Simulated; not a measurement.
The numbers below are computed, except where a source is named.
Species: Cd. Configuration: [Kr] 4d10 5s2. Level of theory: non-relativistic Kohn-Sham, PBE, spin-polarised, spherical densities, point nucleus; relativity is left out, which matters for an element this heavy (a radial shooting solver on a logarithmic mesh with Libxc functionals).

Normalised radial functions P(r) = r R(r), r in bohr:

r	4s	4p	4d
0.003372	0.1149	0.0054	0.0000
0.004497	0.1448	0.0094	0.0001
0.006046	0.1796	0.0163	0.0002
0.008064	0.2152	0.0276	0.0005
0.01084	0.2480	0.0467	0.0011
0.01446	0.2669	0.0760	0.0026
0.01929	0.2593	0.1202	0.0056
0.02593	0.2056	0.1843	0.0124
0.03458	0.0931	0.2638	0.0257
0.0465	-0.0856	0.3506	0.0523
0.06201	-0.2871	0.4090	0.0989
0.08338	-0.4349	0.3874	0.1769
0.1112	-0.3999	0.2288	0.2836
0.1495	-0.0983	-0.0893	0.4052
0.1994	0.3615	-0.4492	0.4825
0.266	0.6749	-0.6332	0.4383
0.3576	0.4820	-0.4045	0.1965
0.4769	-0.2218	0.2134	-0.2109
0.6412	-0.9869	0.8918	-0.6582
0.8552	-1.2243	1.1625	-0.9228
1.15	-0.8916	0.9358	-0.9107
1.534	-0.4216	0.5151	-0.6995
2.062	-0.1225	0.1882	-0.4307
2.75	-0.0218	0.0458	-0.2195
3.668	-0.0020	0.0066	-0.0887
4.931	-0.0001	0.0004	-0.0255
6.577	0.0000	0.0000	-0.0051
8.843	0.0000	0.0000	-0.0006

4s: eigenvalue -97.995 eV, 3 radial nodes at r = 0.0408, 0.160, 0.441 bohr, <r> = 0.910 bohr, 90 % of the charge inside 1.32 bohr. 4p: eigenvalue -65.173 eV, 2 radial nodes at r = 0.139, 0.437 bohr, <r> = 0.974 bohr, 90 % of the charge inside 1.44 bohr. 4d: eigenvalue -12.640 eV, 1 radial node at r = 0.415 bohr, <r> = 1.27 bohr, 90 % of the charge inside 2.03 bohr.

Run time: the calculation behind this took 0.47 s of wall time on one thread (processor not recorded).
